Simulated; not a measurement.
Harmonic frequencies (cm⁻¹) at PBE0-D4/def2-TZVP from the program: 79, 176, 272, 478, 556, 609, 704, 742, 865, 944, 1012, 1024, 1043, 1290, 1443, 1670, 2236, 2245, 3133, 3152, 3217.

Each molecule was computed in one conformer, which needn't be the lowest.

Problem. Which molecule is it?
A. `C#C[SiH2]C#C`
B. `C[Si](F)(Cl)[SeH]`
C. `C[Si](F)(S)Cl`
D. `C=C[SiH2]Cl`

Solution. D.

Wall times of runs on species here: PBE0-D4/def2-TZVP vibrational analysis (4 runs), 2.8 to 5.4 min each. They ran on 2 to 4 threads of Arm Neoverse N1 (where recorded). Some shared hosts; development build.
